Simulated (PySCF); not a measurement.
# A survey of ¹⁷O NMR shifts

Theory: GIAO PBE0/pcSseg-1 shieldings, GFN2-xTB structure, in PySCF (one averaged value for each set of equivalent atoms, non-relativistic, single conformer, no solvent model).

Shieldings were converted by a linear fit to measured shifts: ¹⁷O: δ = 266.70 − 0.911σ (rms 10.7 ppm, 155 shifts, 12.2 ppm with the 3 outliers that the fit left out vs liquid water, solution or neat liquid). Occasional misses reach two or three times the rms, and more in compound classes unlike the fitted ones.

Question: Give the ¹⁷O shifts of `CCS[C@@H]1C[Si@H]1C(=O)O`, `COc1oc(F)c(C)p1`, `O=[S@@]1C=CCC[C@H]1O[SiH3]`, `O=C(Cl)c1cc(Cl)co1`, `C=NO`.

Answer: 
```csv
compound,environment,δ (ppm)
[CH3:1][CH2:2][S:3][C@@H:4]1[CH2:5][Si@H:6]1[C:7](=[O:8])[OH:9],O8: carbonyl oxygen,436.2
[CH3:1][CH2:2][S:3][C@@H:4]1[CH2:5][Si@H:6]1[C:7](=[O:8])[OH:9],O9: acid hydroxyl oxygen,164.7
[CH3:1][O:2][c:3]1[o:4][c:5]([F:6])[c:7]([CH3:8])[p:9]1,O4: aromatic ring oxygen,238.7
[CH3:1][O:2][c:3]1[o:4][c:5]([F:6])[c:7]([CH3:8])[p:9]1,O2: ether oxygen,76.0
[O:1]=[S@@:2]1[CH:3]=[CH:4][CH2:5][CH2:6][C@H:7]1[O:8][SiH3:9],O1: S=O oxygen,6.8
[O:1]=[S@@:2]1[CH:3]=[CH:4][CH2:5][CH2:6][C@H:7]1[O:8][SiH3:9],"O8: oxygen bonded to C, Si",-5.8
[O:1]=[C:2]([Cl:3])[c:4]1[cH:5][c:6]([Cl:7])[cH:8][o:9]1,O1: carbonyl oxygen,455.6
[O:1]=[C:2]([Cl:3])[c:4]1[cH:5][c:6]([Cl:7])[cH:8][o:9]1,O9: aromatic ring oxygen,244.5
C=NO,N–OH oxygen,192.8
```

In solution the two oxygens of a carboxylic acid give one averaged line by proton exchange, and hydrogen bonding shields acid and N–H amide carbonyl oxygens by tens of ppm; neither is in these numbers.

Cost: 5 timed runs behind this (PBE0/pcSseg-1 NMR shielding; inputs of 6 to 19 atoms) took 2.4 to 85 s of wall time each (median 41 s), on one thread of Arm Neoverse V1 or Intel Xeon 6975P-C (where recorded). Some hosts were shared with other jobs, which can slow a run.
